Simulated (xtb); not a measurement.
Br3Hf (SMILES [Br][Hf]([Br])[Br]), doublet, at a GFN2-xTB geometry (such geometries of metal compounds can be far from the true shape) (the multiplicity is a formal guess); GFN2-xTB (xtb).

A correct input:

The xtb input:
```
$ xtb mol.xyz --gfn 2 --chrg 0 --uhf 1 --json

# file mol.xyz
4

Hf    -0.01125873     0.01088523     0.02408226
Br    -1.91584770    -1.50559707    -0.23864416
Br    -0.04527289     2.21354387    -1.04518892
Br     1.98428140    -0.73033928     1.23429245
```

It converges to -13.87321 Eh.

Edit:
```diff
-$ xtb mol.xyz --gfn 2 --chrg 0 --uhf 1 --json
+$ xtb mol.xyz --gfn 3 --chrg 0 --uhf 1 --json
```

Q: Predict the outcome of the edited job.

A: --gfn 3 names no method. The program accepts it and gives the same energy as the correct input, -13.87321 Eh, so here the slip does no harm.

Edit:
```diff
-$ xtb mol.xyz --gfn 2 --chrg 0 --uhf 1 --json
+$ xtb mol.xyz --gfn 2 --chrg 0 --uhf 1 --alpb c2 --json
```

Q: Predict the outcome of the edited job.

A: The solvent name is misspelt. The program stops before any SCF cycle: `-1- solv_model_loadInternalParam: solvent: 'c2' is not parametrized`.

Edit:
```diff
 4
-
```

Q: What happens when this is run?

A: The XYZ file lacks its comment line. The program stops before any SCF cycle: `-1- Error: Atom number missmatch in xyz file`.

Edit:
```diff
-$ xtb mol.xyz --gfn 2 --chrg 0 --uhf 1 --json
+$ xtb mol.xyz --gfn 2 --uhf 1 --json
+# file .CHRG
+1
+
```

Q: Predict the outcome of the edited job.

A: A .CHRG file left from another job sets the charge, as no --chrg was typed. The run ends without an error, but with the wrong result: -13.44347 Eh against -13.87321 Eh for the correct input (269.7 kcal/mol). Signs: gap 3.04 eV in place of 0.22 eV; gradient norm 0.003 Eh/bohr in place of 0.000 Eh/bohr.
